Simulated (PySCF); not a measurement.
# `B[C@@H]1OC(=C)C[C@H]1Cl`, C5H8BClO

Geometry:
```tsv
atom	x (Å)	y (Å)	z (Å)
B1	-0.945	2.116	1.123
C2	-0.262	0.731	0.816
O3	0.876	0.796	-0.044
C4	1.035	-0.385	-0.710
C5	2.055	-0.614	-1.522
C6	-0.097	-1.331	-0.389
C7	-1.135	-0.386	0.204
Cl8	-2.179	-1.153	1.415
H9	-1.966	2.108	1.686
H10	-0.416	3.104	0.813
H11	0.087	0.355	1.800
H12	2.141	-1.546	-2.047
H13	2.819	0.124	-1.676
H14	-0.452	-1.865	-1.268
H15	0.224	-2.062	0.358
H16	-1.793	0.019	-0.570
```

Computed, not measured: TDDFT PBE0/def2-SVPD circular dichroism and optical rotation, one conformer, gas phase in PySCF 2.14.0. Geometry: GFN2-xTB.

States above about 6.6 eV (minus the energy of the highest occupied orbital) lie near or above the ionisation threshold and depend on the basis.

Stereocentres: C2 S, C7 R.

(1) Give the optical rotatory dispersion at 633, 589.3, 546, 436, 405, 365 nm.

Results:

(1) [α] in deg dm⁻¹ (g/mL)⁻¹:
| λ (nm) | origin-invariant length gauge | modified velocity gauge | length gauge (centre of mass) | isotropic polarisability (au) |
| --- | --- | --- | --- | --- |
| 633 | -50.4 | -35.3 | -51.0 | 92.0 |
| 589.3 | -57.3 | -38.9 | -58.0 | 92.4 |
| 546 | -64.8 | -42.1 | -65.7 | 92.9 |
| 436 | -71.5 | -22.4 | -72.7 | 95.1 |
| 405 | -42.8 | +26.6 | -43.9 | 96.2 |
| 365 | +202.6 | +348.2 | +202.0 | 98.4 |

The shortest wavelength is close to the first absorption, where this undamped response comes out too large.

Where the gauges differ in sign the basis doesn't settle the rotation.

Task: And for the mirror image at 589.3 nm?

Result: +57.3 deg dm⁻¹ (g/mL)⁻¹ (origin-invariant length gauge): the same size and the opposite sign.

Task: What is the molar rotation [Φ] = [α]·M/100 of the geometry above at 589.3 nm?

Result: With M = 130.38 g/mol, -74.7 deg cm² dmol⁻¹ (origin-invariant length gauge).

The first excitation lies at 3.72 eV (333 nm) with R = +2.1 × 10⁻⁴⁰ esu² cm² (velocity form).

Cost: the PySCF run behind this (16 atoms in its input) took 92 s of wall time on one thread of Arm Neoverse V2, with a peak memory of 1 GiB. The host was shared, so the time is rough.
